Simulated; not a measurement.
Harmonic frequencies (cm⁻¹) at PBE0-D4/def2-TZVP from the program: 110, 177, 198, 241, 274, 335, 436, 557, 590, 663, 744, 824, 901, 908, 986, 1111, 1155, 1159, 1237, 1321, 1440, 1641, 1650, 2622, 2699, 2999, 3556, 3617, 3653, 3715.

Each molecule was computed in one conformer, which needn't be the lowest.

Question: Which molecule is it?
A. `N=C([SiH3])[SiH3]`
B. `NBC(N)S`
C. `NB(O)CO`
D. `NPB[SiH3]`

Answer: B.

Wall-clock times of runs on species here: PBE0-D4/def2-TZVP vibrational analysis (4 runs), 1.9 to 3.5 min each. They ran on 2 to 4 threads of Arm Neoverse V1 or Arm Neoverse V2 (where recorded). Some shared hosts; development build.
